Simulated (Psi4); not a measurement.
The Psi4 input:
```
memory 2 GB

molecule {
0 3
  N    -0.00000000   -0.00000000   -0.99436149
  P     0.00000000    0.00000000    0.46403536
}

set basis 3-21g
set reference uhf

energy('mp2')
print_variables()
```

Question: Estimate the SCF-reference <S^2> that MP2/3-21G in Psi4 returns for this input.

Answer: 2.269

Question: What is the computed nuclear repulsion energy (MP2/3-21G)?

Answer: 38.0991 Eh

Question: What is the computed total energy (MP2/3-21G)?

Answer: -393.0958 Eh

These values belong to the state on which the SCF converged, which isn't shown to be the lowest.
